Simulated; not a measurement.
A set of 12 reactions (substitution), with CCSD(T)/CBS values in kJ/mol:

```json
{"reaction": "`FCOC(F)[SiH3]` + NH₃ → `NC(F)OCF` + SiH₄", "ΔE": "-5.3"}
{"reaction": "`C=CCS[SiH3]` + `CC(=O)O` → `C=CCOC(C)=O` + `[SiH3]S`", "ΔE": "31.8"}
{"reaction": "`CCB(C)F` + HCl → `CB(F)CCl` + CH₄", "ΔE": "17.7"}
{"reaction": "`N#CC#CC#N` + `O[SiH3]` → `N#CO[SiH3]` + `C#CC#N`", "ΔE": "60.2"}
{"reaction": "`COCCO` + `N[SiH3]` → `OCCN[SiH3]` + CH₃OH", "ΔE": "7.1"}
{"reaction": "`N=C(O)Cl` + H–F → `N=C(O)F` + HCl", "ΔE": "-3.9"}
{"reaction": "`C[O][GeH2][OH]` + `F[C]1(S)[NH][AlH]1` → `CS[C]1(F)[NH][AlH]1` + `[OH][GeH2][OH]`", "ΔE": "-57.3"}
{"reaction": "`O=CBO[SiH3]` + `N#CO` → `N#COC=O` + `BO[SiH3]`", "ΔE": "4.1"}
{"reaction": "`C/C=C/S` + HI → `C/C=C/I` + H₂S", "ΔE": "-3.3"}
{"reaction": "`C[O][Sn][OH]` + `O=COCO` → `COCOC=O` + `[OH][Sn][OH]`", "ΔE": "-5.1"}
{"reaction": "`FCO[SiH3]` + `O[SiH2][SiH3]` → `FCO[SiH2][SiH3]` + `O[SiH3]`", "ΔE": "-1.1"}
{"reaction": "`BC(=C)C` + H₂S → `BC(=C)S` + CH₄", "ΔE": "-5.9"}
```

Isolated molecules relaxed with PBE0-D4/def2-TZVP; ΔE leaves out vibrations. CCSD(T)/CBS is the MP2 limit (def2-TZVPP, def2-QZVPP) plus CCSD(T) − MP2 in def2-TZVPP, frozen cores. This one scheme is used for every species. Double bonds are as drawn, so ΔE can hold a change between cis and trans. DFT in def2-TZVPP. B3LYP here is the variant with VWN-RPA as its local correlation; programs differ in this. Elements past krypton have def2 core potentials. For Ge, I, Sn outer-core shells are correlated without core-valence functions, which leaves a few kJ/mol of doubt a bond. Scalar relativity is left out up to krypton. One conformer a species, not always the lowest.

(1) Give the mean, mean absolute and largest difference (level minus CCSD(T)/CBS, kJ/mol) for: PBE-D4, PBE0-D4, ωB97X-V, ωB97M-V, B2PLYP, r2SCAN, B3LYP, HF/def2-TZVPP, MP2/def2-TZVPP, CCSD/def2-TZVPP, CCSD(T)/def2-TZVPP, MP2/def2-QZVPP, HF/CBS(def2), CCSD/CBS(def2). (An estimate is asked.)

The largest T1 diagnostic in the set is 0.018, for `[OH][Sn][OH]` (customary mark 0.02).

CCSD(T)/CBS is a level of theory with its own doubt, and the functionals carry their triple-zeta basis error, so these figures describe this set and don't rank the functionals.

Results:

(1) Computed: 
| level | mean | mean absolute | largest |
| --- | --- | --- | --- |
| PBE-D4 | 0.0 | 4.9 | 10.0 |
| PBE0-D4 | -0.5 | 3.5 | 9.3 |
| ωB97X-V | -2.7 | 5.4 | -14.8 |
| ωB97M-V | -1.7 | 3.7 | -12.5 |
| B2PLYP | -1.4 | 4.7 | -10.5 |
| r2SCAN | -1.4 | 6.0 | -11.7 |
| B3LYP | -1.6 | 6.4 | -13.6 |
| HF/def2-TZVPP | -5.7 | 13.0 | -32.8 |
| MP2/def2-TZVPP | 0.0 | 3.4 | 12.7 |
| CCSD/def2-TZVPP | -1.3 | 4.6 | -12.1 |
| CCSD(T)/def2-TZVPP | -1.0 | 3.0 | -7.4 |
| MP2/def2-QZVPP | 0.6 | 3.9 | 13.3 |
| HF/CBS(def2) | -5.7 | 12.9 | -32.5 |
| CCSD/CBS(def2) | -0.3 | 2.0 | -5.5 |

Wall-clock times of runs on species here (2 to 15 atoms): PBE-D4/def2-TZVPP single point (44 runs), 0.2 to 5 s each on 2 to 4 threads, plus one NVIDIA H100 GPU for one of the runs; B97M-V/def2-TZVPP single point (39 runs), 0.45 to 16 s each on 2 to 4 threads; wB97M-V/def2-TZVPP single point (44 runs), 0.55 to 20 s each on 2 to 4 threads, plus one NVIDIA H100 GPU for one of the runs; CCSD(T)/def2-QZVPP single point (11 runs), 0.75 to 87 s each on 2 to 4 threads, plus one NVIDIA H100 GPU for 2 of the runs; PBE0-D4/def2-TZVP relaxation (44 runs), 0.6 to 95 s each on 2 to 4 threads, plus one NVIDIA H100 GPU for 2 of the runs; PBE0-D4/def2-TZVP vibrational analysis (39 runs), 1.2 s to 5.2 min each on 2 to 4 threads. They ran on various AMD EPYC, Arm Neoverse and Intel Xeon processors (where recorded). Some hosts and some GPUs were shared, so the times are rough. The program was a development build.
